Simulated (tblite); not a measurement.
Compound: C2H9F3OSi4.
SMILES with atom numbers: `[O:1]=[C:2]([Si@H:3]([SiH3:4])[SiH2:5][SiH3:6])[C:7]([F:8])([F:9])[F:10]` (hydrogens: H11 on Si3; H12, H13, H14 on Si4; H15, H16 on Si5; H17, H18, H19 on Si6)

Computed with GFN2-xTB (tblite), gas phase: L-BFGS steps from a force-field or distance-geometry start until the largest atomic force falls under 0.01 eV/Å.

The end geometry, which sets the zero of energy:
```
atom  x, y, z in Å
O1      0.6705   -0.9294    1.2751
C2      1.1688   -0.2996    0.3661
Si3     0.1685    0.6460   -0.9366
Si4    -0.2061    2.6874    0.1364
Si5    -1.6015   -0.8612   -1.1713
Si6    -2.0307   -2.0280    0.7971
C7      2.6940   -0.2293    0.2414
F8      3.3770   -0.7706    1.2501
F9      3.0950   -0.8443   -0.8867
F10     3.0937    1.0538    0.1355
H11     1.1399    0.8284   -2.0270
H12    -1.2389    3.4053   -0.6158
H13     0.9656    3.5574    0.2364
H14    -0.7152    2.4608    1.4909
H15    -2.7351   -0.0386   -1.6322
H16    -1.3371   -1.7354   -2.3272
H17    -2.1622   -1.1118    1.9272
H18    -3.3199   -2.7229    0.6620
H19    -1.0360   -3.0585    1.0711
```

**Question.** These geometries come from the run, each turned onto the end geometry. Order them by energy, lowest first.
A.
```
atom  x, y, z in Å
O1      1.0438   -1.5592    0.5234
C2      1.3670   -0.5331   -0.0311
Si3     0.1358    0.5111   -1.0454
Si4    -0.0853    2.4483    0.2456
Si5    -1.5507   -1.1006   -1.1824
Si6    -2.3765   -1.7194    0.8992
C7      2.7776    0.0225    0.2095
F8      3.7267   -0.8977    0.3845
F9      3.1830    0.8080   -0.8035
F10     2.7632    0.8039    1.3086
H11     0.9143    0.8574   -2.2496
H12    -1.1891    3.2427   -0.2975
H13     1.1062    3.2944    0.2568
H14    -0.4104    2.1040    1.6302
H15    -2.6016   -0.5175   -2.0371
H16    -1.0690   -2.2483   -1.9649
H17    -2.6857   -0.5103    1.6755
H18    -3.6281   -2.4771    0.8032
H19    -1.4308   -2.5197    1.6677
```
B.
```
atom  x, y, z in Å
O1      0.7278   -0.9674    1.2278
C2      1.2056   -0.3143    0.3245
Si3     0.1748    0.6424   -0.9452
Si4    -0.2451    2.6174    0.2326
Si5    -1.5423   -0.9194   -1.2169
Si6    -2.1030   -1.9179    0.8100
C7      2.7271   -0.2137    0.1801
F8      3.4358   -0.7271    1.1855
F9      3.1254   -0.8308   -0.9478
F10     3.0972    1.0767    0.0552
H11     1.1331    0.8900   -2.0343
H12    -1.3473    3.3149   -0.4356
H13     0.8885    3.5381    0.3144
H14    -0.6703    2.3090    1.5999
H15    -2.6463   -0.1756   -1.8506
H16    -1.1583   -1.8876   -2.2589
H17    -2.1826   -0.9122    1.8683
H18    -3.4384   -2.5217    0.6971
H19    -1.1913   -2.9911    1.1866
```
C.
```
atom  x, y, z in Å
O1      0.7769   -1.0807    1.1494
C2      1.2359   -0.3543    0.2937
Si3     0.1841    0.6377   -0.9321
Si4    -0.2910    2.5910    0.2559
Si5    -1.5017   -0.9550   -1.2262
Si6    -2.1310   -1.8586    0.8244
C7      2.7544   -0.2040    0.1606
F8      3.4737   -0.7607    1.1350
F9      3.1715   -0.7414   -1.0004
F10     3.0906    1.1009    0.1165
H11     1.1400    0.9432   -2.0081
H12    -1.4179    3.2490   -0.4111
H13     0.8164    3.5430    0.3282
H14    -0.6981    2.2764    1.6263
H15    -2.5893   -0.2539   -1.9305
H16    -1.0662   -1.9608   -2.2095
H17    -2.0706   -0.8426    1.8750
H18    -3.5359   -2.2866    0.7505
H19    -1.3514   -3.0333    1.1949
```
D.
```
atom  x, y, z in Å
O1      0.7676   -1.0831    1.1060
C2      1.2377   -0.3614    0.2515
Si3     0.1887    0.6088   -0.9945
Si4    -0.2900    2.5244    0.2560
Si5    -1.5058   -0.9795   -1.2515
Si6    -2.1327   -1.7919    0.8407
C7      2.7554   -0.1707    0.1719
F8      3.4678   -0.8388    1.0797
F9      3.2100   -0.5416   -1.0390
F10     3.0634    1.1349    0.3082
H11     1.1414    0.9262   -2.0682
H12    -1.4360    3.1981   -0.3607
H13     0.8058    3.4881    0.3562
H14    -0.6782    2.1404    1.6150
H15    -2.5881   -0.3103   -1.9938
H16    -1.0611   -2.0281   -2.1860
H17    -1.9735   -0.7704    1.8742
H18    -3.5646   -2.1293    0.8101
H19    -1.4176   -3.0061    1.2167
```
E.
```
atom  x, y, z in Å
O1      0.8091   -1.1290    1.0673
C2      1.2523   -0.3855    0.2166
Si3     0.1603    0.5852   -0.9952
Si4    -0.2513    2.5068    0.2758
Si5    -1.5077   -1.0289   -1.2462
Si6    -2.1819   -1.7871    0.8434
C7      2.7626   -0.1281    0.1627
F8      3.5029   -0.9160    0.9475
F9      3.2326   -0.2634   -1.0916
F10     3.0099    1.1485    0.5302
H11     1.0708    0.9154   -2.1027
H12    -1.3810    3.2132   -0.3345
H13     0.9026    3.4066    0.3054
H14    -0.6240    2.1841    1.6550
H15    -2.5856   -0.3735   -2.0069
H16    -1.0463   -2.1103   -2.1326
H17    -2.1096   -0.6858    1.8055
H18    -3.5918   -2.2003    0.7729
H19    -1.4338   -2.9427    1.3199
```

**Answer.** B (0.003 eV), C (0.006 eV), D (0.012 eV), E (0.026 eV), A (0.084 eV).

In the order of the answer:

```tsv
step	E above end (eV)	largest force (eV/Å)	rms force component (eV/Å)	rms distance from end (Å)	rms bond change (Å)	bond most changed (Å)
210	0.003	0.01	0.005	0.156	0.001	Si6–H17 +0.001
176	0.006	0.02	0.008	0.247	0.001	Si6–H17 +0.002
141	0.012	0.03	0.011	0.320	0.001	Si5–Si6 +0.002
123	0.026	0.12	0.032	0.375	0.002	Si5–Si6 -0.005
66	0.084	0.05	0.014	0.730	0.004	C2–Si3 +0.011
```

What follows is the cost of the whole relaxation. Time: 5.8 s wall. Hardware: one thread of an Arm Neoverse N1, shared host with 64 logical CPUs at a one-minute load of 59.
